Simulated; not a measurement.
Two structures of C3H13FOSi, closed shell, reached by relaxing down either side of one saddle point (PBE0-D4/def2-TZVP). Energies are electronic, without zero-point energy. Basis: def2-TZVPP and def2-QZVPP; cores frozen in the correlated methods. Extrapolation: Hartree–Fock as exp(−7.88 √X), correlation as X^−2.97. First:

Si1  (-0.705, -0.173, -1.106)
C2  (0.861, 0.873, -1.092)
C3  (-2.103, 0.796, -0.332)
C4  (-0.417, -1.777, -0.190)
H5  (-1.034, -0.473, -2.533)
H6  (1.497, 0.002, 2.263)
O7  (0.620, 0.385, 2.380)
H8  (2.473, 0.063, 0.206)
F9  (2.945, -0.361, 0.886)
H10  (1.046, 1.226, -0.071)
H11  (0.764, 1.760, -1.722)
H12  (1.713, 0.305, -1.486)
H13  (-2.281, 1.736, -0.861)
H14  (-1.857, 1.027, 0.708)
H15  (-3.034, 0.224, -0.343)
H16  (-1.301, -2.417, -0.243)
H17  (-0.207, -1.572, 0.863)
H18  (0.424, -2.335, -0.610)
H19  (0.598, 0.709, 3.283)
(Å)

Second:

Si1  (-0.849, -0.867, -0.126)
C2  (2.627, 1.649, -1.000)
C3  (-2.221, -0.242, 0.949)
C4  (-1.071, -2.627, -0.670)
H5  (-0.635, 0.021, -1.299)
H6  (0.706, 1.086, 1.554)
O7  (0.363, 1.981, 1.648)
H8  (2.468, 0.656, -0.581)
F9  (0.529, -0.801, 0.730)
H10  (3.074, 2.298, -0.245)
H11  (1.672, 2.060, -1.329)
H12  (3.301, 1.582, -1.853)
H13  (-1.989, 0.767, 1.299)
H14  (-2.369, -0.887, 1.818)
H15  (-3.159, -0.208, 0.388)
H16  (-1.968, -2.723, -1.288)
H17  (-1.181, -3.293, 0.190)
H18  (-0.217, -2.968, -1.260)
H19  (0.917, 2.514, 1.074)
(Å)

(1) Which bonds change from the first to the second?

(2) Give the saddle point's structure and its height above each. (To be estimated.)

The search had been set up for a ligand exchange through a proton shuttle (forming Si1–O7, H6–F9, C2–H8, breaking Si1–C2, H6–O7, H8–F9); from that guess it ended on this step instead.

T1 diagnostic: at most 0.011.

## Answers

(1) C₃H₁₀Si (C[SiH](C)C) + H₂O + HF → C₂H₇FSi (C[SiH](C)F) + CH₄ + H₂O; bonds formed: Si1–F9, C2–H8; bonds broken: Si1–C2, H8–F9.

(2) By the calculation: 1.617 eV above the first and 3.081 eV above the second (CCSD(T) at an estimated basis limit (MP2 extrapolated from triple and quadruple zeta, plus CCSD(T) − MP2 in triple zeta)).
```xyz
19
angstrom
Si -0.4717 -0.3933 -0.6692
C 1.2860 0.7750 -1.0076
C -1.7378 0.3629 0.4577
C -0.2983 -2.2368 -0.8243
H -0.8598 0.0533 -2.0483
H 0.8476 0.9933 2.0162
O 0.9194 1.9573 2.0926
H 1.1220 0.0907 0.0463
F 0.7529 -0.5806 1.0736
H 2.1945 1.0792 -0.4693
H 0.7220 1.6895 -1.1799
H 1.5871 0.3044 -1.9407
H -1.4146 1.3621 0.7620
H -1.8545 -0.2352 1.3621
H -2.6975 0.4498 -0.0568
H -1.1103 -2.6242 -1.4454
H -0.3105 -2.7210 0.1515
H 0.6435 -2.4929 -1.3175
H 0.6799 2.1668 2.9970
```

For scale, one of the runs: CCSD(T)/def2-TZVPP, 379 basis functions, launched by `dft run in.yaml --threads 4 --pin off --events-out ev --progress --plain --max-ram 46080MiB --backend cuda --devices 0, --max-vram 37GiB`. Time: 18 s of wall clock on 4 CPU threads of an AMD EPYC 7R13 and a share of one NVIDIA H100; the host was shared. Peak host memory: 0.92 GiB.
